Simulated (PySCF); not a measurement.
Isomers of C8H11F3, one GFN2-xTB conformer each. Single-point energies are computed at PBE0/pcSseg-1 (PySCF, gas phase, no added dispersion term), electronic only.

| SMILES | GFN2-xTB relative energy (kcal/mol) |
| --- | --- |
| C=CC(F)(F)C/C=C(/C)CF | 27.0 |
| C=C1C[C@@H](C(F)(F)F)[C@@H]1CC | 8.1 |
| FC(F)[C@@H]1C=C[C@H](F)CCC1 | 0.0 |

Conformers: `[CH2:1]=[CH:2][C:3]([F:4])([F:5])[CH2:6]/[CH:7]=[C:8](/[CH3:9])[CH2:10][F:11]` with C1–C2–C3–F4 135°, C2–C3–C6–C7 59°, C3–C6–C7–C8 -114°, C7–C8–C10–F11 55°; `[CH2:1]=[C:2]1[CH2:3][C@@H:4]([C:5]([F:6])([F:7])[F:8])[C@@H:9]1[CH2:10][CH3:11]` with C4–C9–C10–C11 74°; `[F:1][CH:2]([F:3])[C@@H:4]1[CH:5]=[CH:6][C@H:7]([F:8])[CH2:9][CH2:10][CH2:11]1` with F1–C2–C4–C5 68°, C2–C4–C5–C6 176°, C5–C6–C7–F8 -176°, C6–C7–C9–C10 -79°, C7–C9–C10–C11 67°.

Problem. What does PBE0/pcSseg-1 give for the same structures?

Solution. 
```
                        SMILES  PBE0/pcSseg-1 E (Eh)  PBE0/pcSseg-1 (kcal/mol)  GFN2-xTB (kcal/mol)  point group
   FC(F)[C@@H]1C=C[C@H](F)CCC1            -610.27206                       0.0                  0.0           C1
C=C1C[C@@H](C(F)(F)F)[C@@H]1CC            -610.26441                       4.8                  8.1           C1
         C=CC(F)(F)C/C=C(/C)CF            -610.23737                      21.8                 27.0           C1
```

Both levels put the same isomer lowest; measured from each level's own lowest isomer, the values differ by up to 5.2 kcal/mol (C=CC(F)(F)C/C=C(/C)CF: 27.0 against 21.8). 

Problem. Which frontier levels, dipoles and rotational constants go with these structures?

Solution. 
| SMILES | HOMO (eV, PBE0/pcSseg-1) | LUMO (eV) | dipole (D) | A, B, C (MHz) |
| --- | --- | --- | --- | --- |
| FC(F)[C@@H]1C=C[C@H](F)CCC1 | -7.57 | -0.20 | 0.63 | 2288, 597.6, 528.5 |
| C=C1C[C@@H](C(F)(F)F)[C@@H]1CC | -7.44 | -0.04 | 2.31 | 1413, 904.5, 642.9 |
| C=CC(F)(F)C/C=C(/C)CF | -7.37 | -0.22 | 3.61 | 1603, 693.1, 659.3 |

Problem. As an exercise, what shares would exp(−E/RT) give at 2000 K from these electronic energies alone (no entropy, no degeneracies)?

Solution. RT = 3.974 kcal/mol: FC(F)[C@@H]1C=C[C@H](F)CCC1 76.8 %, C=C1C[C@@H](C(F)(F)F)[C@@H]1CC 22.9 %, C=CC(F)(F)C/C=C(/C)CF 0.3 %.

Time and hardware: 3 timed runs behind this (PBE0/pcSseg-1 NMR shielding; inputs of 22 atoms) needed 45 to 98 s of wall time each, on one thread (processor not recorded).
